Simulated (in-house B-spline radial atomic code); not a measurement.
Spin-orbit splittings of orbital energies (j = l + 1/2 less j = l - 1/2) and ratios of mean radii (lower j over upper j) along the 50-electron series, configuration [Kr] 4d10 4f4. Computed with a radial B-spline atomic code at the basis-set limit: Dirac-Hartree-Fock, average of the configuration, finite nuclei.

```json
{"ion": "Tb15+", "Z": "65", "splitting of 4d (eV)": "7.05", "radius ratio of 4d": "0.98556", "splitting of 4p (eV)": "37.153", "radius ratio of 4p": "0.95586", "splitting of 3d (eV)": "33.925", "radius ratio of 3d": "0.9815"}
{"ion": "Dy16+", "Z": "66", "splitting of 4d (eV)": "7.7614", "radius ratio of 4d": "0.98531", "splitting of 4p (eV)": "40.588", "radius ratio of 4p": "0.95478", "splitting of 3d (eV)": "36.589", "radius ratio of 3d": "0.98092"}
{"ion": "Ho17+", "Z": "67", "splitting of 4d (eV)": "8.5248", "radius ratio of 4d": "0.98504", "splitting of 4p (eV)": "44.272", "radius ratio of 4p": "0.95366", "splitting of 3d (eV)": "39.409", "radius ratio of 3d": "0.98033"}
{"ion": "Er18+", "Z": "68", "splitting of 4d (eV)": "9.3424", "radius ratio of 4d": "0.98476", "splitting of 4p (eV)": "48.218", "radius ratio of 4p": "0.9525", "splitting of 3d (eV)": "42.392", "radius ratio of 3d": "0.97974"}
{"ion": "Tm19+", "Z": "69", "splitting of 4d (eV)": "10.217", "radius ratio of 4d": "0.98446", "splitting of 4p (eV)": "52.441", "radius ratio of 4p": "0.95132", "splitting of 3d (eV)": "45.544", "radius ratio of 3d": "0.97913"}
{"ion": "Yb20+", "Z": "70", "splitting of 4d (eV)": "11.15", "radius ratio of 4d": "0.98415", "splitting of 4p (eV)": "56.953", "radius ratio of 4p": "0.9501", "splitting of 3d (eV)": "48.872", "radius ratio of 3d": "0.97852"}
{"ion": "Lu21+", "Z": "71", "splitting of 4d (eV)": "12.145", "radius ratio of 4d": "0.98383", "splitting of 4p (eV)": "61.77", "radius ratio of 4p": "0.94885", "splitting of 3d (eV)": "52.383", "radius ratio of 3d": "0.97789"}
{"ion": "Hf22+", "Z": "72", "splitting of 4d (eV)": "13.204", "radius ratio of 4d": "0.9835", "splitting of 4p (eV)": "66.908", "radius ratio of 4p": "0.94756", "splitting of 3d (eV)": "56.083", "radius ratio of 3d": "0.97726"}
{"ion": "Ta23+", "Z": "73", "splitting of 4d (eV)": "14.33", "radius ratio of 4d": "0.98316", "splitting of 4p (eV)": "72.382", "radius ratio of 4p": "0.94624", "splitting of 3d (eV)": "59.979", "radius ratio of 3d": "0.97661"}
{"ion": "W24+", "Z": "74", "splitting of 4d (eV)": "15.526", "radius ratio of 4d": "0.98281", "splitting of 4p (eV)": "78.209", "radius ratio of 4p": "0.94488", "splitting of 3d (eV)": "64.079", "radius ratio of 3d": "0.97595"}
{"ion": "Re25+", "Z": "75", "splitting of 4d (eV)": "16.794", "radius ratio of 4d": "0.98244", "splitting of 4p (eV)": "84.407", "radius ratio of 4p": "0.94349", "splitting of 3d (eV)": "68.39", "radius ratio of 3d": "0.97529"}
{"ion": "Os26+", "Z": "76", "splitting of 4d (eV)": "18.137", "radius ratio of 4d": "0.98207", "splitting of 4p (eV)": "90.995", "radius ratio of 4p": "0.94206", "splitting of 3d (eV)": "72.919", "radius ratio of 3d": "0.97461"}
{"ion": "Ir27+", "Z": "77", "splitting of 4d (eV)": "19.558", "radius ratio of 4d": "0.98169", "splitting of 4p (eV)": "97.991", "radius ratio of 4p": "0.9406", "splitting of 3d (eV)": "77.674", "radius ratio of 3d": "0.97393"}
{"ion": "Pt28+", "Z": "78", "splitting of 4d (eV)": "21.061", "radius ratio of 4d": "0.9813", "splitting of 4p (eV)": "105.42", "radius ratio of 4p": "0.9391", "splitting of 3d (eV)": "82.663", "radius ratio of 3d": "0.97323"}
{"ion": "Au29+", "Z": "79", "splitting of 4d (eV)": "22.647", "radius ratio of 4d": "0.9809", "splitting of 4p (eV)": "113.29", "radius ratio of 4p": "0.93756", "splitting of 3d (eV)": "87.894", "radius ratio of 3d": "0.97252"}
{"ion": "Hg30+", "Z": "80", "splitting of 4d (eV)": "24.322", "radius ratio of 4d": "0.98049", "splitting of 4p (eV)": "121.64", "radius ratio of 4p": "0.93598", "splitting of 3d (eV)": "93.374", "radius ratio of 3d": "0.9718"}
{"ion": "Tl31+", "Z": "81", "splitting of 4d (eV)": "26.086", "radius ratio of 4d": "0.98007", "splitting of 4p (eV)": "130.48", "radius ratio of 4p": "0.93437", "splitting of 3d (eV)": "99.112", "radius ratio of 3d": "0.97108"}
{"ion": "Pb32+", "Z": "82", "splitting of 4d (eV)": "27.945", "radius ratio of 4d": "0.97964", "splitting of 4p (eV)": "139.84", "radius ratio of 4p": "0.93271", "splitting of 3d (eV)": "105.12", "radius ratio of 3d": "0.97034"}
{"ion": "Bi33+", "Z": "83", "splitting of 4d (eV)": "29.901", "radius ratio of 4d": "0.97921", "splitting of 4p (eV)": "149.75", "radius ratio of 4p": "0.93102", "splitting of 3d (eV)": "111.4", "radius ratio of 3d": "0.96959"}
{"ion": "Po34+", "Z": "84", "splitting of 4d (eV)": "31.957", "radius ratio of 4d": "0.97876", "splitting of 4p (eV)": "160.23", "radius ratio of 4p": "0.92928", "splitting of 3d (eV)": "117.96", "radius ratio of 3d": "0.96883"}
{"ion": "At35+", "Z": "85", "splitting of 4d (eV)": "34.118", "radius ratio of 4d": "0.97831", "splitting of 4p (eV)": "171.31", "radius ratio of 4p": "0.9275", "splitting of 3d (eV)": "124.81", "radius ratio of 3d": "0.96806"}
{"ion": "Rn36+", "Z": "86", "splitting of 4d (eV)": "36.386", "radius ratio of 4d": "0.97785", "splitting of 4p (eV)": "183.01", "radius ratio of 4p": "0.92568", "splitting of 3d (eV)": "131.97", "radius ratio of 3d": "0.96728"}
{"ion": "Fr37+", "Z": "87", "splitting of 4d (eV)": "38.766", "radius ratio of 4d": "0.97738", "splitting of 4p (eV)": "195.38", "radius ratio of 4p": "0.92382", "splitting of 3d (eV)": "139.44", "radius ratio of 3d": "0.96649"}
{"ion": "Ra38+", "Z": "88", "splitting of 4d (eV)": "41.26", "radius ratio of 4d": "0.9769", "splitting of 4p (eV)": "208.44", "radius ratio of 4p": "0.9219", "splitting of 3d (eV)": "147.23", "radius ratio of 3d": "0.96569"}
```

Problem. With what power of Z does the column «splitting of 3d (eV)» change over this range?

Solution. A fit of the logarithm of its size against log Z from Z = 65 to 88 has slope 4.84. An unscreened hydrogenic electron would give 4 at low Z; screening and relativity both raise the apparent power.

Time and hardware: 24 timed runs behind this took 0.58 to 2 s of wall time each (median 0.98 s), on one thread (processor not recorded).
